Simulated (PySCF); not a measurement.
## A search over the determinants of AtPb

Unrestricted PBE0; basis At cc-pVDZ-PP with ECP60, Pb cc-pVDZ-PP with ECP60; scalar-relativistic core potentials; PySCF 2.14. Outer shells of the fragments: At 5d10 6s2 6p5; Pb 5d10 6s2 6p2.

Followed along the bond (rough minima from three points):

| 2Ms+1 | unpaired | ⟨S²⟩ at the start | R at minimum (Å) | Te (eV) |
| --- | --- | --- | --- | --- |
| 2 | π ↑ | 0.75 | 2.91 | 0.00 |
| 4 | σ ↑, π ↑↑ | 3.76 | none in the scan | ≤ 2.87 |

Solutions found at the starting distance of 2.820 Å, counted from the lowest of them; the search is not exhaustive and high or unbound solutions are not listed, so other states can lie among these:

| 2Ms+1 | unpaired | term | E (eV) | ⟨S²⟩ | ⟨Lz²⟩ | μ (D) |
| --- | --- | --- | --- | --- | --- | --- |
| 2 | π ↑ | ²Π | 0.00 | 0.75 | 1.01 | 2.56 |
| 2 | σ ↑ | ²Σ⁺ | 2.07 | 0.75 | 0.00 | 2.40 |
| 4 | σ ↑, π ↑↑ | ⁴Σ⁻ | 3.06 | 3.76 | 0.00 | -1.07 |
| 4 | π ↑↑↑ | ⁴Π | 3.09 | 3.75 | 1.00 | -3.32 |
| 2 | σ ↓, π ↑↑ | mixed | 3.37 | 1.76 | 0.00 | -1.25 |
| 2 | π ↑↑↓ | mixed | 3.39 | 1.76 | 3.01 | -3.34 |
| 4 | σ ↑↑, π ↑ | ⁴Π | 4.56 | 3.75 | 1.00 | -0.80 |
| 4 | σ ↑, π ↑↑ | mixed | 4.66 | 3.75 | 2.01 | -2.88 |
| 4 | σ ↑, π ↑↑ | mixed | 4.81 | 3.75 | 2.01 | -2.79 |

A term symbol is given only where ⟨S²⟩ and ⟨Lz²⟩ are close to those of a pure state; real π, δ and φ orbitals otherwise mix terms. A positive dipole means At(−)Pb(+).

These are scalar-relativistic numbers at best; spin–orbit coupling would shift them, the dissociation energy most. Counting both spins, an empty level lies below a filled one in some of these solutions, because spin and occupation are held.

The PySCF run behind this (2 atoms in its input) took 7.3 s on one thread of Arm Neoverse V2. The host was shared with other jobs.
